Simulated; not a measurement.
Charge is removed step by step from the 6p down level of Rn+, starting from [Hg] 6p(up 3, down 2). All-electron calculation, scalar-relativistic Kohn-Sham, PBE, spin-polarised, spherical densities, point nucleus. Program: a radial shooting solver on a logarithmic mesh with Libxc functionals.

removed (e)  E - E(0) (eV)  eigenvalue (eV)  E minus straight line (eV)
0                    0.000          -15.593                       0.000
0.1                  1.600          -16.419                      -0.379
0.2                  3.282          -17.251                      -0.676
0.3                  5.048          -18.088                      -0.889
0.4                  6.898          -18.931                      -1.018
0.5                  8.833          -19.779                      -1.062
0.6                 10.852          -20.633                      -1.022
0.7                 12.957          -21.491                      -0.896
0.8                 15.148          -22.354                      -0.684
0.9                 17.426          -23.222                      -0.385
1                   19.790          -24.094                       0.000

Removing the whole electron costs 19.790 eV by Delta-SCF, against 15.593 eV from minus the eigenvalue at the starting occupation. Slater's transition state (half an electron removed) gives 19.779 eV. Integrating minus the eigenvalue over the occupation (Janak's theorem) gives 19.801 eV. In this scalar-relativistic scheme the density is built from large components alone, so the theorem holds only approximately. The mean slope of the eigenvalue, de/dn, is 8.50 eV per electron. Ionisation energy of Rn+ in the NIST Atomic Spectra Database: 19.0 eV (theoretical).

Beside tabulated values, note that scalar-relativistic runs lack spin-orbit coupling.

Run times: 11 timed runs behind this took 0.26 to 0.28 s of wall time each (median 0.27 s), on one thread (processor not recorded).
